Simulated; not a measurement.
Single points on Cr(3-Clacac)3 (C₁₅H₁₈Cl₃CrO₆).

```yaml
crystal:
  periodic: [false, false, false]
  atoms:
    - {symbol: Cr, position_ang: [-0.007237, -0.025795, -0.005733]}
    - {symbol: O, position_ang: [0.057161, -0.095013, 1.944210]}
    - {symbol: C, position_ang: [1.081235, -0.129408, 2.710749]}
    - {symbol: C, position_ang: [0.802299, -0.171356, 4.191352]}
    - {symbol: C, position_ang: [2.418542, -0.130653, 2.230558]}
    - {symbol: Cl, position_ang: [3.714451, -0.159777, 3.425660]}
    - {symbol: C, position_ang: [2.788172, -0.124951, 0.858677]}
    - {symbol: C, position_ang: [4.241718, -0.138104, 0.460276]}
    - {symbol: O, position_ang: [1.940334, -0.111235, -0.099768]}
    - {symbol: H, position_ang: [1.260986, 0.699920, 4.701688]}
    - {symbol: H, position_ang: [1.254300, -1.074287, 4.649869]}
    - {symbol: H, position_ang: [-0.290367, -0.171886, 4.352190]}
    - {symbol: H, position_ang: [4.313444, -0.136751, -0.641820]}
    - {symbol: H, position_ang: [4.767539, 0.746012, 0.874928]}
    - {symbol: H, position_ang: [4.755729, -1.029197, 0.874401]}
    - {symbol: O, position_ang: [-1.956396, 0.047569, 0.068000]}
    - {symbol: C, position_ang: [-2.716212, 1.072802, 0.162662]}
    - {symbol: C, position_ang: [-4.197093, 0.799348, 0.225648]}
    - {symbol: C, position_ang: [-2.229076, 2.406919, 0.207510]}
    - {symbol: Cl, position_ang: [-3.416212, 3.705098, 0.326241]}
    - {symbol: C, position_ang: [-0.856804, 2.771836, 0.160447]}
    - {symbol: C, position_ang: [-0.451270, 4.222906, 0.200124]}
    - {symbol: O, position_ang: [0.096447, 1.921454, 0.083939]}
    - {symbol: H, position_ang: [-4.725119, 1.300169, -0.611159]}
    - {symbol: H, position_ang: [-4.631406, 1.211513, 1.159157]}
    - {symbol: H, position_ang: [-4.364347, -0.291402, 0.180405]}
    - {symbol: H, position_ang: [0.650105, 4.290566, 0.153384]}
    - {symbol: H, position_ang: [-0.901691, 4.778181, -0.647648]}
    - {symbol: H, position_ang: [-0.823401, 4.709793, 1.124384]}
    - {symbol: O, position_ang: [-0.087755, -1.974555, -0.074010]}
    - {symbol: C, position_ang: [-0.162208, -2.738636, -1.097757]}
    - {symbol: C, position_ang: [-0.226831, -4.218624, -0.819828]}
    - {symbol: C, position_ang: [-0.184691, -2.256366, -2.434096]}
    - {symbol: Cl, position_ang: [-0.273104, -3.448275, -3.730289]}
    - {symbol: C, position_ang: [-0.143936, -0.884747, -2.802152]}
    - {symbol: C, position_ang: [-0.165469, -0.483640, -4.254861]}
    - {symbol: O, position_ang: [-0.089017, 0.071281, -1.953243]}
    - {symbol: H, position_ang: [0.622026, -4.745872, -1.300858]}
    - {symbol: H, position_ang: [-1.150026, -4.657611, -1.249821]}
    - {symbol: H, position_ang: [-0.203706, -4.381542, 0.272273]}
    - {symbol: H, position_ang: [-0.128089, 0.617914, -4.325239]}
    - {symbol: H, position_ang: [0.695296, -0.927422, -4.795349]}
    - {symbol: H, position_ang: [-1.078309, -0.866184, -4.755051]}
basis:
  gaussian: {orbitals: def2-SVP, initial_orbitals: start.molden}
magnetization: {spin_polarized: true, initial_magnetization: 3}
hamiltonian: {xc: pbe}
correlation: {method: rpa}
scf: {omitted_lower_state_checks: [starts]}
```

The file start.molden holds the orbitals of an earlier run on this structure, at another level or in another basis.

```sh
$ dft run in.yaml --threads 2 --pin off --events-out ev --progress --plain --max-ram 32768MiB --backend cuda --devices 0, --max-vram 18GiB
```

Shortened log:

```
Functional definition: PBE
4755 factors; integrals over basis functions are off by at most 1.3e-3 eV
mean field evaluation 1: about -94034.3347 eV, gradient 1.5e1 eV
mean field evaluation 2: about -94035.6770 eV, gradient 1.1e0 eV
mean field evaluation 4: about -94035.6845 eV, gradient 1.9e-1 eV
mean field evaluation 8: about -94035.6847 eV, gradient 2.9e-6 eV
mean field -94035.68473360 eV, -3455.7476742834 hartree, gradient 2.9e-6 eV, S^2 3.772876; 0 other end points of the search recorded, 0 dependent functions left out
41 core orbitals not correlated: weight in the atoms' cores, before any rotation towards them, 1.000 or more for the frozen orbitals, at most 0.000 for the correlated occupied ones
reference -93823.68577725 eV, -3447.9568563356 hartree; 76, 73 occupied and 352, 355 virtual orbitals, 4755 factors
Total energy: -93987.10155788 eV, -3453.9622755064 hartree
Checks for a lower state left out: starts
```

Run time 16 s (2 threads of AMD EPYC 7R13 on a shared host and a share (18 GiB) of an NVIDIA H100 80GB HBM3), peak host memory 2.8 GiB.

The first input with `gaussian: {orbitals: def2-TZVP, fitting: {mean_field: def2-universal-jkfit}, initial_orbitals: start.molden}`, `hamiltonian: {xc: hf}`, `output: {orbitals: {seedname: orbitals}}` and without the key `correlation` (abridged; 21 s):

```
Functional definition: HF
mean field -93882.37509927 eV, -3450.1136491386 hartree, gradient 2.7e-5 eV, S^2 3.760925
Total energy: -93882.37509927 eV, -3450.1136491386 hartree
Checks for a lower state left out: starts
```

As the first input, with `gaussian: {orbitals: def2-SVP, fitting: {mean_field: def2-universal-jkfit}, initial_orbitals: start.molden}`, `hamiltonian: {xc: {name: LC-wPBE, parameters: {omega: 0.1/bohr}}}`, `output: {orbitals: {seedname: orbitals}}` and without the key `correlation` (abridged; 15 s):

```
Functional definition: LC-wPBE
mean field -94044.29330437 eV, -3456.0640334241 hartree, gradient 1.5e-5 eV, S^2 3.769414
Total energy: -94044.29330466 eV, -3456.0640334348 hartree
Checks for a lower state left out: starts
```

The first input with `gaussian: {orbitals: def2-TZVP, fitting: {mean_field: def2-universal-jkfit}, initial_orbitals: start.molden}`, `hamiltonian: {xc: {name: BHLYP}, dispersion: d4}`, `output: {orbitals: {seedname: orbitals}}` and without the key `correlation` (abridged; 19 s):

```
Functional definition: BHLYP
mean field -94120.43000480 eV, -3458.8620055576 hartree, gradient 7.5e-5 eV, S^2 3.762085
Total energy: -94122.57811572 eV, -3458.9409471778 hartree
Checks for a lower state left out: starts
```

As the first input, with `gaussian: {orbitals: def2-SVP, fitting: {mean_field: def2-universal-jkfit}, initial_orbitals: start.molden}`, `hamiltonian: {xc: {name: LC-wPBE, parameters: {omega: 0.3/bohr}}}`, `output: {orbitals: {seedname: orbitals}}` and without the key `correlation` (abridged; 24 s):

```
Functional definition: LC-wPBE
mean field -94052.76341052 eV, -3456.3753040839 hartree, gradient 1.6e-5 eV, S^2 3.766545
Total energy: -94052.76341055 eV, -3456.3753040850 hartree
Checks for a lower state left out: starts
```

Geometry: PBE-D4/def2-SVP.

Correlated methods freeze 41 core orbitals; core or outer-core shells of Cr are correlated, in sets that lack core-valence functions. Single mean-field runs in def2-SVP, def2-TZVP are fitted with def2-universal-jkfit.
